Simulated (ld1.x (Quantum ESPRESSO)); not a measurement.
Building the PAW potential for Co (Z = 27) (LDA (PZ), fully relativistic).

- Element: Co (Z = 27)
- Generator: ld1.x (Quantum ESPRESSO) 7.5
- Type: PAW
- Functional: LDA (PZ)
- Relativity: fully relativistic
- Frozen core: [Ar]
- Valence charge: 9
- Reference configuration: 3d7 4s2 4p0
- Partial waves: 4s (bound): rcut 1.85, rcutus 2.25 bohr; 4s channel at 0.05 Ry: rcut 1.85, rcutus 2.25 bohr; 4p (bound, empty): rcut 2.40, rcutus 3.35 bohr; 4p channel at 0.35 Ry: rcut 2.40, rcutus 3.35 bohr; 3d (bound): rcut 0.90, rcutus 1.10 bohr; 3d channel at 1.75 Ry: rcut 0.90, rcutus 1.10 bohr
- Local potential: all-electron potential smoothed inside 1.25 bohr (lloc = -1)
- Core correction: Bessel-smoothed model core inside 0.55 bohr
- Augmentation charge: BESSEL, radius 0.90 bohr

Open shells are filled in proportion to 2j + 1 (rel_dist='average').

All-electron outer shells of the reference configuration (LDA (PZ), scalar-relativistic, ld1.x):

| shell | level (eV) | outermost node (bohr) | outermost maximum (bohr) |
| --- | --- | --- | --- |
| 3s | -101.87 | 0.31 | 0.67 |
| 3p | -65.51 | 0.28 | 0.68 |
| 3d | -8.46 | – | 0.66 |
| 4s | -5.68 | 0.96 | 2.29 |
| 4p | -1.39 | 1.05 | 3.21 |

What the tests gave:

```json
{
 "Largest excitation error": "-227 meV (all-electron minus pseudo) for 3d6 4s0 4p0, out of 7 test configurations"
}
```

The ghost test of this file was not conclusive.

Generation and tests took about 3.3 s on one core of a shared server CPU.
